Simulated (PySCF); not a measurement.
Here is a job for PySCF.
```python
from pyscf import gto, scf, dft

mol = gto.M(
    atom='''
C     1.833243    0.136381    0.350902
C     0.426914    0.306542   -0.212078
O    -0.281244    1.349719    0.431555
C    -0.388148   -0.992232   -0.108470
O    -1.676429   -0.822088   -0.637819
H     2.366671    1.082755    0.307578
H     1.788491   -0.193451    1.388202
H     2.381337   -0.603164   -0.225210
H     0.472132    0.613559   -1.262298
H    -0.255949    1.193853    1.383705
H     0.090005   -1.794660   -0.673389
H    -0.449458   -1.295487    0.950909
H    -1.963906    0.071405   -0.401505
''',
    basis='cc-pvdz',
    charge=0,
    spin=0,
    verbose=4,
)

mf = dft.RKS(mol)
mf.xc = 'lda,vwn'
mf = mf.density_fit(auxbasis='def2-universal-jkfit')
mf.kernel()
```

Question: What does this run give for the total energy, number of basis functions, Mulliken (on the basis functions themselves) charges in atom order, dipole moment, nuclear repulsion energy, HOMO-LUMO gap?

Answer: 
```json
{
  "total_energy": "-267.3764 Eh",
  "number_of_basis_functions": "110",
  "Mulliken (on the basis functions themselves) charges in atom order": "C1 -0.11, C2 -0.09, O3 -0.23, C4 0.07, O5 -0.24, H6 0.07, H7 0.05, H8 0.06, H9 0.06, H10 0.15, H11 0.05, H12 0.02, H13 0.14",
  "dipole_moment": "2.13 D",
  "nuclear_repulsion_energy": "195.3282 Eh",
  "HOMO-LUMO gap": "6.02 eV"
}
```
